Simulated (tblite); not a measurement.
Question: Write Cartesian coordinates for InChI=1S/C3H6FSi2/c1-2-6-3(4)5/h3H,6H2,5H3/t3-/m1/s1 as optimised with GFN2-xTB. (Doublet state.)

Answer: 
```xyz
12
C3H6FSi2 angstrom
C     -1.7750    2.6965   -0.7358
C     -1.5848    1.5606   -0.3983
Si    -1.4989   -0.2053    0.1992
C      0.2274   -0.7695   -0.4439
F      0.3058   -2.1479   -0.2018
Si     1.7800    0.0610    0.3279
H     -2.5638   -1.0020   -0.4160
H     -1.5469   -0.2504    1.6624
H      0.2586   -0.6754   -1.5350
H      1.7191   -0.1461    1.7743
H      2.9598   -0.5975   -0.2314
H      1.7200    1.4753   -0.0276
```

Orientation and origin are arbitrary. Atoms count from 1 in this order. The C–Si distances run from 1.866 Å (C2–Si3, drawn single) to 1.927 Å (Si3–C4, drawn single), a spread of 0.061 Å. Si3 (silicon bonded to 2 C and 2 H) is distorted tetrahedral (angles from 102.2° to 112.3°). Si6 (silicon bonded to C and 3 H) is tetrahedral (angles from 106.7° to 112.1°).

Bonds between heavy atoms (Å): C1≡C2 1.200, C2–Si3 1.866, Si3–C4 1.927, C4–F5 1.402, C4–Si6 1.922.

Structure optimised with GFN2-xTB, isolated species. This method treats the open shell by occupation alone, without spin polarisation.

Point group: C1 (no symmetry element, even within 0.4 Å). Its GFN2-xTB frequencies are all real (lowest 37 cm⁻¹). Torsions: C2–Si3–C4–F5 -172°. 3 starts were optimised and ended at 0.00, 0.01 and 0.84 kcal/mol (GFN2-xTB); the lowest of these is shown.

Time: 0.71 s. Hardware: one thread, Arm Neoverse V1 (aarch64), on a shared host. That covers the optimisation of the geometry.

One conformer stands for the species.

All values are computed, not measured.
